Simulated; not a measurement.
Q: Neutral curium: order these configurations by energy. Method: Dirac Kohn-Sham, BLYP, spin-unpolarised, spherical densities, finite nucleus; Fermi nuclear charge, rms radius of each element as measured or else 0.836 A^(1/3) + 0.57 fm; computed with a radial shooting solver on a logarithmic mesh with Libxc functionals. Sub-shells are occupied by j as written (lower j first in brackets). [Rn] 5f(5/2: 5, 7/2: 2) 6d(3/2: 1, 5/2: 0) 7s2; [Rn] 5f(5/2: 5, 7/2: 2) 7s2 7p(1/2: 1, 3/2: 0); [Rn] 5f(5/2: 6, 7/2: 1) 6d(3/2: 1, 5/2: 0) 7s1 7p(1/2: 1, 3/2: 0); [Rn] 5f(5/2: 6, 7/2: 1) 6d(3/2: 1, 5/2: 0) 7s2; [Rn] 5f(5/2: 6, 7/2: 1) 6d(3/2: 2, 5/2: 0) 7s1; [Rn] 5f(5/2: 6, 7/2: 1) 7s2 7p(1/2: 1, 3/2: 0); [Rn] 5f(5/2: 6, 7/2: 2) 6d(3/2: 1, 5/2: 0) 7s1; [Rn] 5f(5/2: 6, 7/2: 2) 7s2.

A: From the lowest, in eV above it: [Rn] 5f(5/2: 6, 7/2: 2) 7s2 0.000; [Rn] 5f(5/2: 6, 7/2: 1) 6d(3/2: 1, 5/2: 0) 7s2 1.936; [Rn] 5f(5/2: 6, 7/2: 2) 6d(3/2: 1, 5/2: 0) 7s1 2.666; [Rn] 5f(5/2: 6, 7/2: 1) 7s2 7p(1/2: 1, 3/2: 0) 2.968; [Rn] 5f(5/2: 5, 7/2: 2) 6d(3/2: 1, 5/2: 0) 7s2 3.317; [Rn] 5f(5/2: 6, 7/2: 1) 6d(3/2: 2, 5/2: 0) 7s1 4.244; [Rn] 5f(5/2: 5, 7/2: 2) 7s2 7p(1/2: 1, 3/2: 0) 4.359; [Rn] 5f(5/2: 6, 7/2: 1) 6d(3/2: 1, 5/2: 0) 7s1 7p(1/2: 1, 3/2: 0) 4.874.

Timing: 8 timed runs behind this took 0.27 to 5.7 s of wall time each (median 0.28 s), on one thread (processor not recorded).
